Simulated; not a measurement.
Reactions of CH7BrSi2 (`C[SiH2][SiH2]Br`).

Gas-phase electronic energies from the program, PBE0-D4/def2-TZVP geometries. CCSD(T)/CBS adds triple-zeta CCSD(T) − MP2 to the extrapolated MP2 energy (def2 sets, frozen cores). This one scheme is used for every species, atoms too. Functionals use def2-TZVPP. B3LYP here is the variant with VWN-RPA as its local correlation; programs differ in this. No spin–orbit coupling; open shells (•) take unrestricted orbitals. Spin–orbit coupling would lower the free atoms: clearly for Br. Bonds to Br, Se, Ti are less sure, by a few kJ/mol each and by 10 to 20 or more in all where they break to atoms, as the def2 sets lack core-valence functions. Scalar relativity is left out up to krypton. One conformer a species, not always the lowest.

| reaction | HF/CBS(def2) (eV) | B3LYP-D4 (eV) | PBE0-D4 (eV) | CCSD(T)/CBS(def2) (eV) |
| --- | --- | --- | --- | --- |
| `C[SiH2][SiH2]Br` → `[SiH3]C[SiH2]Br` | -0.15 | -0.04 | 0.01 | -0.09 |
| `C[SiH2][SiH2]Br` + `[SH][Ti]([Cl])([Cl])[Cl]` → `[SiH3]Br` + `C[SiH2][S][Ti]([Cl])([Cl])[Cl]` | -0.78 | -0.79 | -0.73 | -0.85 |
| `C[SiH2][SiH2]Br` → Br• + `C[SiH2][SiH2]`• | 2.99 | 3.95 | 4.05 | 4.23 |
| `C[SiH2][SiH2]Br` + H₂Se → `[SeH][SiH2]Br` + `C[SiH3]` | -0.71 | -0.60 | -0.56 | -0.64 |
| `C[SiH2][SiH2]Br` + HBr → `Br[SiH2]Br` + `C[SiH3]` | -1.09 | -0.89 | -0.83 | -0.93 |
| `C[SiH2][SiH2]Br` + H₂Se → `C[SiH2][SiH2][SeH]` + HBr | 0.42 | 0.30 | 0.28 | 0.30 |
| `C[SiH2][SiH2]Br` + `PS` → `C[SiH2]SP` + `[SiH3]Br` | -0.69 | -0.60 | -0.55 | -0.64 |
| `C[SiH2][SiH2]Br` + `C=N` → `C=N[SiH2]Br` + `C[SiH3]` | -0.59 | -0.39 | -0.26 | -0.38 |
| `C[SiH2][SiH2]Br` + `OCO[SiH3]` → `OC[SiH2]Br` + `C[SiH2]O[SiH3]` | -1.70 | -1.55 | -1.40 | -1.60 |
| `C[SiH2][SiH2]Br` → `[CH2]` (triplet) + `[SiH3][SiH2]Br` | 3.37 | 4.87 | 4.93 | 4.95 |

Largest T1 diagnostic: 0.026, for `[SH][Ti]([Cl])([Cl])[Cl]`, so its coupled-cluster energy is less sure.

Wall times of runs on species here (2 to 12 atoms): PBE0-D4/def2-TZVPP single point (21 runs), 0.5 to 8.6 s each on 2 to 4 threads, plus one NVIDIA H100 GPU for one of the runs; PBE0-D4/def2-TZVP vibrational analysis (18 runs), 1.9 s to 6.1 min each on 2 to 4 threads, plus one NVIDIA H100 GPU for one of the runs. They ran on various AMD EPYC and Arm Neoverse processors (where recorded). Some hosts and some GPUs were shared, and the program was a development build.
